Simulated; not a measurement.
`[NH2][Al]([Cl])[CH2][SiH3]` and `[NH2][AlH][Cl]` differ in one atom or group.

PBE0-D4/def2-TZVP geometries, multiplicity 1. Each molecule was computed in one conformer, which needn't be the lowest.

```tsv
property	`[NH2][Al]([Cl])[CH2][SiH3]`
HOMO energy (PBE0/def2-TZVPP) / eV	-7.70
size of the dipole moment (ωB97M-V/def2-TZVPP) / D	1.64
size of the dipole moment (PBE/def2-TZVPP) / D	1.63
HOMO energy (B3LYP/def2-TZVPP) / eV	-7.45
LUMO energy (PBE0/def2-TZVPP) / eV	-0.26
LUMO energy (ωB97M-V/def2-TZVPP) / eV	1.26
```

(1) Give the same properties after the change, and the shifts. (Estimate.)

Results:

(1) The calculation gave: 
```
                                          property  `[NH2][AlH][Cl]`  shift
                HOMO energy (PBE0/def2-TZVPP) / eV             -7.81  -0.11
size of the dipole moment (ωB97M-V/def2-TZVPP) / D              2.16   0.52
    size of the dipole moment (PBE/def2-TZVPP) / D              2.19   0.56
               HOMO energy (B3LYP/def2-TZVPP) / eV             -7.55  -0.10
                LUMO energy (PBE0/def2-TZVPP) / eV             -0.47  -0.21
             LUMO energy (ωB97M-V/def2-TZVPP) / eV              1.16  -0.10
```

With PBE0 the HOMO falls by 0.11 eV and the LUMO falls by 0.21 eV, so the gap narrows by about 0.10 eV. PBE moves the HOMO by -0.11 eV and ωB97M-V by -0.10 eV. Dipoles are sizes alone; their direction can turn.

B3LYP here is the variant with VWN-RPA as its local correlation; programs differ in this.

Positive LUMOs are unbound, so they and the gaps depend on the basis.

Wall-clock times of runs on species here (6 to 12 atoms): PBE0-D4/def2-TZVPP single point (2 runs), 1.1 to 4.8 s each on 2 to 4 threads; B97M-V/def2-TZVPP single point, 5 s on 2 threads; PBE0-D4/def2-TZVP vibrational analysis, 23 s on 2 threads; PBE0-D4/def2-TZVP relaxation (2 runs), 37 to 74 s each on 2 to 4 threads. The processor was Arm Neoverse V1 (where recorded). Some hosts were shared with other jobs. The program was a development build.
